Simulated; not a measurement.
Reactions of CH7GeNO (`C[NH][GeH2][OH]`).

Isolated molecules relaxed with PBE0-D4/def2-TZVP; ΔE leaves out vibrations. CCSD(T)/CBS adds triple-zeta CCSD(T) − MP2 to the extrapolated MP2 energy (def2 sets, frozen cores). def2 core potentials past Kr. For Br, Ge, In, Sn, Te outer-core shells are correlated without core-valence functions, which leaves a few kJ/mol of doubt a bond. Scalar relativity is left out up to krypton. Each species was taken in one conformer, which may not be the lowest.

Question: Order these by ΔE at CCSD(T)/CBS, lowest first. (Best estimate.)
A. `C[NH][GeH2][OH]` + `[Cl][GeH2][Br]` → `[OH][GeH2][Br]` + `C[NH][GeH2][Cl]`
B. `C[NH][GeH2][OH]` + `C[CH2][Zn][F]` → `C[CH](C)[Zn][F]` + `[NH2][GeH2][OH]`
C. `C[NH][GeH2][OH]` + `FC([SiH3])[TeH]` → `C[NH][GeH2][SiH3]` + `OC(F)[TeH]`
D. `C[NH][GeH2][OH]` + `O[SiH2]C[SiH](O)Cl` → `[OH][GeH2][CH2][SiH](O)Cl` + `CN[SiH2]O`
E. `C[NH][GeH2][OH]` + `[Cl][In]([Br])[Br]` → `C[NH][GeH2][Cl]` + `[OH][In]([Br])[Br]`
F. `C[NH][GeH2][OH]` + `C1=CN1` → `[OH][GeH2][C]1=CN1` + CH₃NH₂
G. `C[NH][GeH2][OH]` + `[CH3][SnH]([NH2])[Cl]` → `C[NH][GeH2][CH3]` + `[NH2][SnH]([OH])[Cl]`

Answer: D (-0.39 eV), B (-0.27 eV), A (-0.13 eV), F (+0.01 eV), G (+0.11 eV), E (+0.32 eV), C (+0.69 eV).

Largest T1 diagnostic: 0.015, for `C[CH2][Zn][F]`.

Wall times of runs on species here (4 to 13 atoms): PBE0-D4/def2-TZVP relaxation (21 runs), 4.4 to 74 s each on 2 to 8 threads, plus one NVIDIA H100 GPU for 2 of the runs; PBE0-D4/def2-TZVP vibrational analysis (16 runs), 21 s to 3.3 min each on 2 to 8 threads. They ran on various AMD EPYC, Arm Neoverse and Intel Xeon processors (where recorded). Some hosts and some GPUs were shared, and the program was a development build.
